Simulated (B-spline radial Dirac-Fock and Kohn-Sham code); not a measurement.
The computed values come from an atomic code on a B-spline grid: Dirac-Fock ΔSCF + Breit + QED. Free neutral atoms.

Q: Order these X-ray lines by photon energy, lowest first.
A. W Lγ3
B. Es Lβ3
C. Bi Lβ6
D. Po Lγ3
E. Fr Lη
F. No Lℓ

A: A (11676.6 eV), C (12472.6 eV), E (13246.0 eV), F (14166.3 eV), D (16213.3 eV), B (21522.9 eV).
